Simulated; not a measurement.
Reaction (formal exchange of groups at a B–Si bond): `B[SiH2]C#N` + `N#COC(O)O` → `BOC(O)O` + `N#C[SiH2]C#N`

Calculated with an electronic-structure code (gas phase, PBE0-D4/def2-TZVP geometries, no zero-point term in ΔE). CCSD(T)/CBS adds triple-zeta CCSD(T) − MP2 to the extrapolated MP2 energy (def2 sets, frozen cores). Functionals use def2-TZVPP. Each species was taken in one conformer, which may not be the lowest.

```json
{"level": "PBE-D4", "ΔE (eV)": "-2.44"}
{"level": "ωB97M-V", "ΔE (eV)": "-2.75"}
{"level": "PBE", "ΔE (eV)": "-2.45"}
{"level": "CCSD/def2-TZVPP", "ΔE (eV)": "-2.81"}
{"level": "HF/def2-QZVPP", "ΔE (eV)": "-2.79"}
{"level": "MP2/def2-QZVPP", "ΔE (eV)": "-2.92"}
{"level": "HF/CBS(def2)", "ΔE (eV)": "-2.80"}
{"level": "MP2/CBS(def2)", "ΔE (eV)": "-2.92"}
```

What does CCSD(T)/CBS give? (Best estimate.)

Computed: -2.82 eV. The listed levels differ from it by 0.38, 0.07, 0.37, 0.01, 0.03, -0.10, 0.02, -0.10 eV.

Largest T1 diagnostic among the species: 0.014.

From PBE to PBE0 (25 % exact exchange), in def2-TZVPP and without D4, ΔE moves by −0.07 eV.

CCSD(T)/CBS has its own doubt, a few kJ/mol and more with outer-core shells, so smaller differences from it don't rank the levels.

Wall times of runs on species here (7 to 10 atoms): PBE-D4/def2-TZVPP single point (4 runs), 1.2 to 3.9 s each; PBE0-D4/def2-TZVP vibrational analysis (3 runs), 56 s to 2.3 min each. They ran on 2 to 4 threads of various Arm Neoverse and Intel Xeon processors (where recorded). Some hosts were shared with other jobs. The program was a development build.
